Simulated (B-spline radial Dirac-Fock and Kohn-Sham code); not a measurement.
How the binding energies of Lu³⁺ add up

System: the Lu³⁺ ion in the configuration [Xe] 4f14, inside a Watson sphere of charge -3 and radius 3 Å (a model of the Madelung potential; inside it an electron's potential energy is raised by 14.4 eV); nuclear rms radius 5.37 fm (A = 175).

Model: Dirac-Fock energy differences between relaxed states, corrected for Breit and QED terms. Program: a B-spline atomic structure program. Correlation and solid-state effects are left out. Energies are counted from the vacuum level.

All terms are in eV, carry their sign (relaxation lowers the binding energy) and add up to the binding energy; ⟨r⟩ is the mean radius of the orbital in the initial state.

```
subshell  −ε (Koopmans)  relaxation    Gaunt  retardation  self-energy  vacuum polarisation  binding energy  ⟨r⟩ (bohr)
       K        63721.3      -85.40  -219.52        19.74      -127.45                23.11         63331.8       0.019
      L1        10987.1      -50.96   -23.52         1.63       -17.98                 3.05         10899.3       0.081
      L2        10463.0      -55.25   -40.68         4.40         0.09                 0.10         10371.7       0.067
      L3         9343.0      -52.52   -28.20         5.86        -1.23                -0.12          9266.8       0.075
      M1         2556.7      -28.97    -4.14         0.25        -4.09                 0.67          2520.4       0.212
      M2         2325.7      -29.89    -7.41         0.71        -0.06                 0.02          2289.0       0.202
      M3         2082.7      -28.46    -4.87         1.07        -0.31                -0.03          2050.1       0.216
      M4         1696.1      -30.95    -3.11         0.27         0.29                -0.03          1662.5       0.190
      M5         1643.6      -30.42    -2.06         0.29         0.15                -0.03          1611.5       0.194
      N1          547.8      -11.61    -0.85         0.06        -0.97                 0.16           534.6       0.479
      N2          452.6      -11.32    -1.51         0.15        -0.01                 0.00           439.9       0.487
      N3          396.9      -10.24    -0.91         0.23        -0.06                -0.01           385.9       0.517
      N4          240.0       -9.62    -0.40         0.04         0.07                -0.01           230.1       0.543
      N5          229.6       -9.24    -0.19         0.04         0.04                -0.01           220.2       0.554
      N6          35.28       -7.06     0.11        -0.03         0.04                 0.00           28.33       0.690
      N7          33.53       -6.82     0.17        -0.03         0.03                 0.00           26.89       0.704
      O1          85.25       -1.38    -0.11         0.01        -0.15                 0.02           83.63       1.188
      O2          55.75       -1.15    -0.17         0.02         0.01                 0.00           54.44       1.315
      O3          48.30       -0.92    -0.09         0.03         0.00                 0.00           47.31       1.413
```

For the deepest level, K (1s), the Breit terms make up -0.315 % of the binding energy, QED -0.165 % and orbital relaxation -0.135 %.

Spin-orbit splittings: 2p 1104.9 eV, 3p 238.9 eV, 3d 51.04 eV, 4p 54.04 eV, 4d 9.85 eV, 4f 1.44 eV, 5p 7.13 eV.

Values without a named source are computed, but for edge energies of neutral atoms, which are taken from tables.
